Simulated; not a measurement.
A set of 12 reactions (group exchange), with CCSD(T)/CBS values in kJ/mol:

| reaction | ΔE |
| --- | --- |
| `C[CH2][Al]([OH])[OH]` + `C[BH][GeH3]` → `CC[BH][GeH3]` + `[CH3][Al]([OH])[OH]` | -11.2 |
| `[NH2][SbH][OH]` + `NC(O)O` → `[NH2][SbH][NH2]` + `OC(O)O` | 30.3 |
| `BC[SiH2]CC` + `[CH3][GaH][CH3]` → `B[CH2][GaH][CH3]` + `CC[SiH2]C` | -20.4 |
| `C=[CH][AlH][CH2][SiH3]` + `[SiH3][AsH2]` → `C=C[SiH2][AsH2]` + `[AlH2][CH2][SiH3]` | 9.3 |
| `BC(F)([SiH3])[SiH3]` + `CSC` → `CS[SiH3]` + `BC(C)(F)[SiH3]` | -54.1 |
| `[SiH3][O][GeH2][SiH3]` + CH₃SH → `[SiH3][GeH2][CH2]S` + `O[SiH3]` | 44.6 |
| `O=C(F)C(F)(F)F` + `CC=O` → `O=CCC(=O)C(F)(F)F` + H–F | -2.5 |
| `C=CCC(C)C` + `ClBCl` → `C=CCB(Cl)Cl` + `CCC` | -42.3 |
| `[CH3][AlH][CH2]CCl` + GeH₄ → `[CH3][AlH][CH2][GeH3]` + `CCl` | -39.7 |
| `OB(Cl)O[SiH3]` + `NCN[SiH3]` → `NC([SiH3])N[SiH3]` + `OB(O)Cl` | 116.8 |
| `[SeH]C1OCS1` + `[AlH2][NH][SiH3]` → `[SiH3][NH][AlH][SeH]` + `C1OCS1` | -158.4 |
| `BNCO` + `CNC[TeH]` → `BNC[TeH]` + `CNCO` | -0.9 |

Isolated molecules relaxed with PBE0-D4/def2-TZVP; ΔE leaves out vibrations. CCSD(T)/CBS is the MP2 limit (def2-TZVPP, def2-QZVPP) plus CCSD(T) − MP2 in def2-TZVPP, frozen cores. This one scheme is used for every species. Functionals use def2-TZVPP. B3LYP here is the variant with VWN-RPA as its local correlation; programs differ in this. Elements past krypton have def2 core potentials. For As, Ga, Ge, Sb, Se, Te outer-core shells are correlated without core-valence functions, which leaves a few kJ/mol of doubt a bond. Scalar relativity is left out up to krypton. One conformer a species, not always the lowest.

Question: Give the mean, mean absolute and largest difference (level minus CCSD(T)/CBS, kJ/mol) for: r2SCAN-D4, PBE0-D4, B3LYP-D4, ωB97M-V, r2SCAN, PBE0, HF/def2-TZVPP, MP2/def2-TZVPP, SCS-MP2/def2-TZVPP, CCSD/def2-TZVPP, CCSD(T)/def2-TZVPP, SCS-MP2/def2-QZVPP, HF/CBS(def2), MP2/CBS(def2). (Estimate.)

Answer: the program gave:
```tsv
level	mean	mean absolute	largest
r2SCAN-D4	1.3	4.8	24.0
PBE0-D4	-0.5	4.4	15.8
B3LYP-D4	2.9	4.3	17.0
ωB97M-V	1.7	3.0	15.2
r2SCAN	1.5	5.0	26.4
PBE0	0.4	4.8	22.6
HF/def2-TZVPP	6.8	11.2	35.3
MP2/def2-TZVPP	-0.2	1.3	3.7
SCS-MP2/def2-TZVPP	2.3	2.8	8.2
CCSD/def2-TZVPP	1.4	2.4	6.8
CCSD(T)/def2-TZVPP	0.8	1.8	5.6
SCS-MP2/def2-QZVPP	2.1	2.4	8.8
HF/CBS(def2)	7.7	11.5	37.6
MP2/CBS(def2)	-0.9	1.8	-4.4
```

The largest T1 diagnostic in the set is 0.014, for `[NH2][SbH][OH]` (customary mark 0.02).

CCSD(T)/CBS is a level of theory with its own doubt, and the functionals carry their triple-zeta basis error, so these figures describe this set and don't rank the functionals.

Wall times of runs on species here (2 to 18 atoms): PBE0-D4/def2-TZVPP single point (48 runs), 0.15 to 11 s each on 2 to 4 threads, plus one NVIDIA H100 GPU for 3 of the runs; B97M-V/def2-TZVPP single point (33 runs), 0.45 to 29 s each on 2 to 4 threads, plus one NVIDIA H100 GPU for one of the runs; MP2/def2-QZVPP single point (42 runs), 4.3 to 49 s each on 2 to 4 threads, plus one NVIDIA H100 GPU for 3 of the runs; PBE0-D4/def2-TZVP vibrational analysis (33 runs), 1.2 s to 4.1 min each on 2 to 4 threads, plus one NVIDIA H100 GPU for one of the runs. They ran on various AMD EPYC, Arm Neoverse and Intel Xeon processors (where recorded). Some hosts and some GPUs were shared, so the times are rough. The program was a development build.
